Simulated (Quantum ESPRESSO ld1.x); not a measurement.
Problem. These are the eigenvalues of the occupied orbitals of an atom or ion with whole-number occupations (hartree). All-electron calculation, non-relativistic Kohn-Sham, LDA (Slater exchange, VWN5 correlation), spin-unpolarised, spherical densities, point nucleus. Program: ld1.x of Quantum ESPRESSO 7.5.

| orbital | eigenvalue |
|---|---|
| 1s | -3360.8278 |
| 2s | -639.3640 |
| 2p | -620.0845 |
| 3s | -213.2148 |
| 3p | -204.1400 |
| 3d | -187.3355 |
| 4s | -98.3232 |
| 4p | -94.2123 |
| 4d | -86.8342 |

Which element is it, and in what charge state? The configuration may be excited.

Solution. Z = 87, francium, charge +45: Fr45+ in [Kr] 4d6. The list shows which subshells hold electrons but not how many an open one holds; the 1s level, -3360.8 hartree, gives Z - s = 82.0 by -(Z - s)^2/2, which with screening narrows Z to a few neighbours, and the depths of the outer levels then fix element, charge and occupations together.

The calculation behind this needed 1.1 s (wall time) on one thread (processor not recorded).
